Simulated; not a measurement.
Relaxation of germanium monoxide (multiplicity 1; pre-relaxed with PBE0/def2-TZVP). Method: frozen-core CCSD(T)/def2-TZVP, unrestricted.

Input:
```yaml
crystal:
  periodic: [false, false, false]
  atoms:
    - { symbol: Ge, position_ang: [0.811269, -0.00431, -0.006097] }
    - { symbol: O, position_ang: [-0.811269, 0.00431, 0.006097] }
basis:
  gaussian: { orbitals: def2-TZVP }
correlation:
  method: ccsd_t
scf:
  omitted_lower_state_checks: [cluster_reference, increment]
magnetization:
  spin_polarized: true
  initial_magnetization: 0
relax:
  f_tol: 0.004
  max_steps: 150
  escape_saddle: false
```

Output:

```
[...]
these checks for a lower state are left out or cut short: starts, cluster_reference, orbital_swaps, neighbouring_geometries, increment
integrals: 0.09 GiB planned
549 factors; integrals over basis functions are off by at most 2.8e-4 eV
mean field: 0.19 GiB planned
mean field -58511.31471199 eV, -2150.2511552719 hartree, gradient 1.4e-6 eV, S^2 0.000000; 0 other end points of the search recorded, 0 dependent functions left out
10 core orbitals not correlated
reference -58511.31471199 eV, -2150.2511552719 hartree; 10, 10 occupied and 59, 59 virtual orbitals, 549 factors
densities: 0.48 GiB planned
second order -13.00907734 eV of doubles, -0.00000000 eV of singles
coupled cluster: 0.36 GiB planned
cycle   1  -11.86762352 eV  change     1.1e0 eV  update   1.8e-1  0.41 s
cycle   2  -12.46055018 eV  change   -5.9e-1 eV  update   9.6e-2  0.40 s
cycle   3  -12.62653978 eV  change   -1.7e-1 eV  update   3.5e-2  0.39 s
cycle   4  -12.61668260 eV  change    9.9e-3 eV  update   1.3e-2  0.38 s
cycle   5  -12.61470290 eV  change    2.0e-3 eV  update   4.1e-3  0.39 s
cycle   6  -12.61564192 eV  change   -9.4e-4 eV  update   1.4e-3  0.39 s
cycle   7  -12.61489359 eV  change    7.5e-4 eV  update   4.9e-4  0.40 s
cycle   8  -12.61499560 eV  change   -1.0e-4 eV  update   1.4e-4  0.38 s
cycle   9  -12.61506118 eV  change   -6.6e-5 eV  update   5.3e-5  0.41 s
cycle  10  -12.61501777 eV  change    4.3e-5 eV  update   1.4e-5  0.40 s
cycle  11  -12.61501353 eV  change    4.2e-6 eV  update   7.1e-6  0.39 s
cycle  12  -12.61501763 eV  change   -4.1e-6 eV  update   2.0e-6  0.40 s
cycle  13  -12.61501918 eV  change   -1.5e-6 eV  update   8.4e-7  0.38 s
cycle  14  -12.61501940 eV  change   -2.2e-7 eV  update   2.2e-7  0.39 s
perturbative tasks: 0 of 97920
perturbative tasks: 4896 of 97920
perturbative tasks: 9792 of 97920
perturbative tasks: 14688 of 97920
perturbative tasks: 19584 of 97920
perturbative tasks: 24480 of 97920
perturbative tasks: 29376 of 97920
perturbative tasks: 34272 of 97920
perturbative tasks: 39168 of 97920
perturbative tasks: 44064 of 97920
perturbative tasks: 48960 of 97920
perturbative tasks: 53856 of 97920
perturbative tasks: 58752 of 97920
perturbative tasks: 63648 of 97920
perturbative tasks: 68544 of 97920
perturbative tasks: 73440 of 97920
perturbative tasks: 78336 of 97920
perturbative tasks: 83232 of 97920
perturbative tasks: 88128 of 97920
perturbative tasks: 93024 of 97920
perturbative correction -0.67526196 eV, -0.0248154193 hartree
the calculation of the forces begins
relax step   3: F+E_penalty+E_count = -58524.60499334 eV  Δ(F+E_penalty+E_count) = -7.013e-4 eV  max|allowed force component| = 6.250e-3 eV/Å  Δτ_max = 0.0027 Å  (41 SCF iters, accepted)
these checks for a lower state are left out or cut short: starts, cluster_reference, orbital_swaps, neighbouring_geometries, increment
integrals: 0.09 GiB planned
549 factors; integrals over basis functions are off by at most 2.8e-4 eV
mean field: 0.19 GiB planned
mean field -58511.31433335 eV, -2150.2511413574 hartree, gradient 2.1e-6 eV, S^2 0.000000; 0 other end points of the search recorded, 0 dependent functions left out
10 core orbitals not correlated
reference -58511.31433335 eV, -2150.2511413574 hartree; 10, 10 occupied and 59, 59 virtual orbitals, 549 factors
densities: 0.48 GiB planned
second order -13.00950571 eV of doubles, -0.00000000 eV of singles
coupled cluster: 0.36 GiB planned
cycle   1  -11.86768105 eV  change     1.1e0 eV  update   1.8e-1  0.70 s
cycle   2  -12.46076620 eV  change   -5.9e-1 eV  update   9.6e-2  0.64 s
cycle   3  -12.62679735 eV  change   -1.7e-1 eV  update   3.5e-2  0.60 s
cycle   4  -12.61694615 eV  change    9.9e-3 eV  update   1.3e-2  0.45 s
cycle   5  -12.61496545 eV  change    2.0e-3 eV  update   4.1e-3  0.39 s
cycle   6  -12.61590461 eV  change   -9.4e-4 eV  update   1.4e-3  0.53 s
cycle   7  -12.61515615 eV  change    7.5e-4 eV  update   4.9e-4  0.55 s
cycle   8  -12.61525809 eV  change   -1.0e-4 eV  update   1.4e-4  0.63 s
cycle   9  -12.61532359 eV  change   -6.6e-5 eV  update   5.3e-5  0.70 s
cycle  10  -12.61528055 eV  change    4.3e-5 eV  update   1.4e-5  0.66 s
cycle  11  -12.61527605 eV  change    4.5e-6 eV  update   7.1e-6  0.70 s
cycle  12  -12.61528034 eV  change   -4.3e-6 eV  update   2.0e-6  0.71 s
cycle  13  -12.61528172 eV  change   -1.4e-6 eV  update   8.6e-7  0.69 s
cycle  14  -12.61528179 eV  change   -6.8e-8 eV  update   2.1e-7  0.69 s
perturbative tasks: 0 of 97920
perturbative tasks: 4896 of 97920
perturbative tasks: 9792 of 97920
perturbative tasks: 14688 of 97920
perturbative tasks: 19584 of 97920
perturbative tasks: 24480 of 97920
perturbative tasks: 29376 of 97920
perturbative tasks: 34272 of 97920
perturbative tasks: 39168 of 97920
perturbative tasks: 44064 of 97920
perturbative tasks: 48960 of 97920
perturbative tasks: 53856 of 97920
perturbative tasks: 58752 of 97920
perturbative tasks: 63648 of 97920
perturbative tasks: 68544 of 97920
perturbative tasks: 73440 of 97920
perturbative tasks: 78336 of 97920
perturbative tasks: 83232 of 97920
perturbative tasks: 88128 of 97920
perturbative tasks: 93024 of 97920
perturbative correction -0.67537818 eV, -0.0248196903 hartree
the calculation of the forces begins
relax step   4: F+E_penalty+E_count = -58524.60499332 eV  Δ(F+E_penalty+E_count) = +1.798e-8 eV  max|allowed force component| = 1.102e-3 eV/Å  Δτ_max = 0.0001 Å  (28 SCF iters, accepted)
these checks for a lower state are left out or cut short: cluster_reference, increment
integrals: 0.09 GiB planned
549 factors; integrals over basis functions are off by at most 2.8e-4 eV
mean field: 0.19 GiB planned
mean field evaluation 96: about -58505.6831 eV, gradient 3.6e1 eV
mean field evaluation 128: about -58509.0812 eV, gradient 1.7e0 eV
mean field evaluation 160: about -58510.2327 eV, gradient 7.3e0 eV
mean field -58511.31433335 eV, -2150.2511413574 hartree, gradient 2.1e-6 eV, S^2 0.000000; 9 other end points of the search recorded, 0 dependent functions left out
10 core orbitals not correlated
reference -58511.31433335 eV, -2150.2511413574 hartree; 10, 10 occupied and 59, 59 virtual orbitals, 549 factors
densities: 0.48 GiB planned
second order -13.00950571 eV of doubles, -0.00000000 eV of singles
coupled cluster: 0.36 GiB planned
cycle   1  -11.86768105 eV  change     1.1e0 eV  update   1.8e-1  0.70 s
cycle   2  -12.46076620 eV  change   -5.9e-1 eV  update   9.6e-2  0.69 s
cycle   3  -12.62679735 eV  change   -1.7e-1 eV  update   3.5e-2  0.70 s
cycle   4  -12.61694615 eV  change    9.9e-3 eV  update   1.3e-2  0.69 s
cycle   5  -12.61496545 eV  change    2.0e-3 eV  update   4.1e-3  0.69 s
cycle   6  -12.61590461 eV  change   -9.4e-4 eV  update   1.4e-3  0.70 s
cycle   7  -12.61515615 eV  change    7.5e-4 eV  update   4.9e-4  0.67 s
cycle   8  -12.61525809 eV  change   -1.0e-4 eV  update   1.4e-4  0.68 s
cycle   9  -12.61532358 eV  change   -6.5e-5 eV  update   5.3e-5  0.70 s
cycle  10  -12.61528052 eV  change    4.3e-5 eV  update   1.4e-5  0.70 s
cycle  11  -12.61527605 eV  change    4.5e-6 eV  update   7.1e-6  0.69 s
cycle  12  -12.61528035 eV  change   -4.3e-6 eV  update   2.0e-6  0.70 s
cycle  13  -12.61528171 eV  change   -1.4e-6 eV  update   8.6e-7  0.69 s
cycle  14  -12.61528177 eV  change   -6.0e-8 eV  update   2.2e-7  0.70 s
perturbative tasks: 0 of 97920
perturbative tasks: 4896 of 97920
perturbative tasks: 9792 of 97920
perturbative tasks: 14688 of 97920
perturbative tasks: 19584 of 97920
perturbative tasks: 24480 of 97920
perturbative tasks: 29376 of 97920
perturbative tasks: 34272 of 97920
perturbative tasks: 39168 of 97920
perturbative tasks: 44064 of 97920
perturbative tasks: 48960 of 97920
perturbative tasks: 53856 of 97920
perturbative tasks: 58752 of 97920
perturbative tasks: 63648 of 97920
perturbative tasks: 68544 of 97920
perturbative tasks: 73440 of 97920
perturbative tasks: 78336 of 97920
perturbative tasks: 83232 of 97920
perturbative tasks: 88128 of 97920
perturbative tasks: 93024 of 97920
perturbative correction -0.67537817 eV, -0.0248196898 hartree
the calculation of the forces begins
Total energy: -58524.60499329 eV, -2150.7395641013 hartree
Atom 0 at     0.818181    -0.004347    -0.006149 Å, force    -0.001102     0.000006     0.000008 eV/Å
Atom 1 at    -0.818181     0.004347     0.006149 Å, force     0.001102    -0.000006    -0.000008 eV/Å
Dipole moment:     0.643665    -0.003420    -0.004837 e Å
Checks for a lower state left out: cluster_reference, increment
```

Vibrations at the relaxed geometry, end of the output:

```
perturbative tasks: 19584 of 97920
perturbative tasks: 24480 of 97920
perturbative tasks: 29376 of 97920
perturbative tasks: 34272 of 97920
perturbative tasks: 39168 of 97920
perturbative tasks: 44064 of 97920
perturbative tasks: 48960 of 97920
perturbative tasks: 53856 of 97920
perturbative tasks: 58752 of 97920
perturbative tasks: 63648 of 97920
perturbative tasks: 68544 of 97920
perturbative tasks: 73440 of 97920
perturbative tasks: 78336 of 97920
perturbative tasks: 83232 of 97920
perturbative tasks: 88128 of 97920
perturbative tasks: 93024 of 97920
perturbative correction -0.67722281 eV, -0.0248874792 hartree
the calculation of the forces begins
mean field evaluation 192: about -58511.3082 eV, gradient 2.4e-6 eV
Total energy: -58524.60499347 eV, -2150.7395641078 hartree
Atom 0 at     0.818181    -0.004347    -0.006149 Å, force    -0.001096     0.000006     0.000008 eV/Å
Atom 1 at    -0.818181     0.004347     0.006149 Å, force     0.001096    -0.000006    -0.000008 eV/Å
Dipole moment:     0.643665    -0.003420    -0.004837 e Å
Vibrations: 981.96 cm⁻¹, zero-point energy 0.060874 eV
Checks for a lower state left out: cluster_reference, increment
```

Outcome: the intended bonds are there; minimum. The T1 diagnostic is 0.026, a warning sign for a single-reference method. No other multiplicity that converged ends lower. <S²> of the reference = 0.00. Bonds are judged by distance (1.2 times the sum of covalent radii, 1.32 for bridging hydrogen, 1.5 where pieces are held stiffly; atoms across a flat four-ring of two O, N, S or halogen bridges, and doubly bridged s-block atoms, are not joined).
